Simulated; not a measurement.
Values are calculated unless marked as measured or tabulated.
Mean orbital radii <r> (bohr) of the curium ion Cm3+, [Rn] 5f7, at several levels of relativity; Dirac values are averaged over j with weights 2j + 1. Spin-unpolarised spherical Kohn-Sham, PBEsol, point nucleus unless stated (finite: rms radius 5.8153 fm), a radial shooting solver on a logarithmic mesh with Libxc functionals. A level marked "c x" has the speed of light scaled by that factor and shares open shells by 2j + 1; other Dirac levels either fill j = l - 1/2 first or share by 2j + 1.

shell,non-rel.,scalar-rel.,"Dirac, low j first","Dirac, c x 0.85","change of magnitude, last against first (%)"
3p,0.1547,0.1439,0.1421,0.1366,-11.72
3d,0.1338,0.1312,0.1312,0.1304,-2.52
4s,0.3459,0.2987,0.2985,0.2750,-20.49
4p,0.3445,0.3239,0.3213,0.3109,-9.74
4d,0.3390,0.3352,0.3354,0.3347,-1.26
4f,0.3225,0.3275,0.3281,0.3313,+2.74
5s,0.7049,0.6127,0.6135,0.5684,-19.37
5p,0.7320,0.6923,0.6885,0.6692,-8.57
5d,0.8048,0.8046,0.8069,0.8099,+0.63
6s,1.565,1.339,1.344,1.231,-21.34
6p,1.738,1.650,1.642,1.594,-8.31
5f,1.107,1.199,1.210,1.262,+14.01

Run times: 4 timed runs behind this needed 0.13 to 0.21 s of wall time each, on one thread (processor not recorded).
